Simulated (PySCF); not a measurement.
Input for PySCF:
```python
from pyscf import gto, scf, dft

mol = gto.Mole()
mol.atom = '''
    N    -1.079731    0.243807    0.157699
    C     0.406750    0.243899   -0.264919
    O     1.094770   -0.627805    0.073073
    H    -1.302253    1.084187    0.712797
    H    -1.695311    0.237833   -0.669897
    H    -1.269485   -0.598636    0.727304
    H     0.626506    1.129011   -0.869170
'''
mol.basis = 'def2-sv(p)'
mol.charge = 1
mol.spin = 0
mol.verbose = 5
mol.build()

mf = dft.RKS(mol)
mf.xc = 'o3lyp'
mf.kernel()
mf.analyze()
```

Q: What does this run give for the HOMO energy, total energy, HOMO-LUMO gap, nuclear repulsion energy, number of basis functions?

A: 
```
Property                            Value
-------------------------  --------------
HOMO energy                     -14.31 eV
total energy               -169.999952 Ha
HOMO-LUMO gap                     6.45 eV
nuclear repulsion energy       76.8797 Eh
number of basis functions              50
```
